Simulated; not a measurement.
The numbers below are computed, except where a source is named.
Species: At3+. Configuration: [Hg] 6p2. Code: a radial shooting solver on a logarithmic mesh with Libxc functionals. Model: scalar-relativistic Kohn-Sham, r2SCAN, spin-polarised, spherical densities, finite nucleus; open shells are filled with parallel spins first (spin-orbit coupling, left out, can overturn this in heavy ions); meta-GGA in the generalised Kohn-Sham scheme; Fermi nuclear charge, rms radius 5.5391 fm.

Radial electron density D(r) = 4 pi r^2 rho(r):

r (bohr)  D(r) (e/bohr)  spin D(r)
0.003053          59.76  -0.000353
0.003526          69.04  -0.000336
0.004105          79.32  -0.000265
0.004779          89.68  -0.000107
0.005519          99.05   0.000170
0.006425          107.8   0.000664
0.00748           114.6    0.00146
0.008639          118.7    0.00259
0.01006           120.0    0.00434
0.01161           118.5    0.00667
0.01352           114.6    0.00996
0.01574           109.8     0.0142
0.01818           106.5     0.0189
0.02116           106.8     0.0244
0.02444           112.2     0.0293
0.02845           123.7     0.0329
0.03312           139.2     0.0333
0.03825           153.3     0.0294
0.04453           162.3     0.0203
0.05184           161.1    0.00794
0.05987           150.9   -0.00245
0.0697            136.7   -0.00535
0.0805            128.3    0.00460
0.09371           131.2     0.0275
0.1091            143.8     0.0513
0.126             153.6     0.0581
0.1467            149.2     0.0391
0.1708            127.6    0.00703
0.1972            102.8   -0.00348
0.2296            89.13     0.0308
0.2651            93.29     0.0873
0.3087            104.1      0.111
0.3593            103.8     0.0639
0.415             87.61   0.000543
0.4831            62.72     0.0132
0.5579            43.65      0.132
0.6495            33.54      0.271
0.7562            29.93      0.270
0.8733            26.88      0.109
1.017             21.61    -0.0583
1.184             15.42    0.00171
1.367             10.45      0.343
1.591             6.842      0.852
1.838             4.651       1.22
2.139             3.034       1.28
2.491             1.806       1.02
2.876            0.9541      0.645
3.348            0.3952      0.304
3.898            0.1265      0.106
4.502           0.03273     0.0292
5.241          0.005669    0.00528
6.053         0.0007572   0.000726

D(r) has 4 maxima, at r = 0.00998, 0.0471, 0.131, 0.332 bohr, and minima at 0.0195, 0.0838, 0.237 bohr, inside which lie 1.86, 10.93, 30.10 electrons.

The calculation behind this needed 0.49 s of wall time on one thread (processor not recorded).
